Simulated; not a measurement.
# What each rung costs, and what it gives

Saddle point of CH$_{5}$ClO$_{2}$Si, closed shell (CH₅ClO₂Si ([CH3][O][SiH]([OH])[Cl]) → SiHClO ([O][SiH][Cl]) + CH₄O ([CH3][OH]) (still joined by a long Si–O bond); bonds formed: O2–H5; bonds broken: O4–H5; bonds weakened to dative contacts: Si1–O2), PBE0-D4/def2-TZVP structure:

```
10
angstrom
Si -0.4978 1.3942 0.2217
O 0.4884 -0.1067 0.4989
C 0.3283 -1.3888 -0.1200
O 0.8091 2.0419 -0.3209
H 1.1594 0.6138 0.0247
H -1.1254 1.7413 1.5071
Cl -2.0220 0.8316 -1.0243
H 0.2480 -1.2856 -1.2028
H -0.5793 -1.8430 0.2736
H 1.1914 -1.9988 0.1421
```

Barriers are electronic and count from the start structure reached by relaxing down the imaginary mode.

Basis: as named in each row; cores frozen in the correlated methods. B3LYP uses VWN-RPA correlation. Extrapolation: Hartree–Fock as exp(−7.88 √X), correlation as X^−2.97.

Times are rough, for one single point on 4 threads of a shared host (AMD EPYC).

The estimate by CCSD(T) at an estimated basis limit (MP2 extrapolated from triple and quadruple zeta, plus CCSD(T) − MP2 in triple zeta) is 2.192 eV.

| method | basis | time (s) | barrier (eV) | method less estimate |
| --- | --- | --- | --- | --- |
| HF | STO-3G | under 1 | 3.540 | 1.347 |
| PBE-D4 | STO-3G | 2 | 1.473 | -0.719 |
| SPW92 | def2-SVP | 2 | 1.696 | -0.496 |
| B3LYP-D4 | 6-31G | 3 | 1.995 | -0.198 |
| PBE-D4 | def2-SVP | 3 | 1.809 | -0.384 |
| SPW92 | def2-TZVPP | 5 | 1.792 | -0.400 |
| PBE0-D4 | def2-SVP | 5 | 2.055 | -0.137 |
| BLYP-D4 | def2-TZVPP | 6 | 1.983 | -0.210 |
| PBE-D4 | def2-TZVPP | 6 | 1.901 | -0.291 |
| BHLYP-D4 | def2-TZVPP | 7 | 2.406 | 0.213 |
| B3LYP-D4 | def2-TZVPP | 8 | 2.159 | -0.033 |
| PBE0-D4 | def2-TZVPP | 8 | 2.128 | -0.064 |
| CAM-B3LYP-D4 | def2-TZVPP | 8 | 2.208 | 0.015 |
| r2SCAN0-D4 | def2-TZVPP | 10 | 2.236 | 0.044 |
| r2SCAN-D4 | def2-TZVPP | 11 | 2.084 | -0.108 |
| RPA on PBE | def2-TZVPP | 11 | 2.134 | -0.058 |
| B2PLYP | def2-TZVPP | 12 | 2.158 | -0.034 |
| wB97M-V | def2-SVP | 13 | 2.098 | -0.094 |
| PBE-QIDH | def2-TZVPP | 13 | 2.218 | 0.026 |
| wB97X-V | def2-TZVPP | 15 | 2.206 | 0.014 |
| wB97M-V | def2-TZVPP | 16 | 2.171 | -0.021 |
| CCSD(T) | def2-SVP | 18 | 2.145 | -0.047 |
| B97M-V | def2-TZVPP | 20 | 2.215 | 0.023 |
| MP2 | def2-QZVPP | 70 | 2.130 | -0.063 |
| CCSD(T) | def2-TZVPP | 280 | 2.188 | -0.004 |

All methods are single points on the PBE0-D4 structures.

No T1 diagnostic of these runs exceeds 0.014.

Labels in which every atom is bracketed show which atoms are joined, not bond orders.
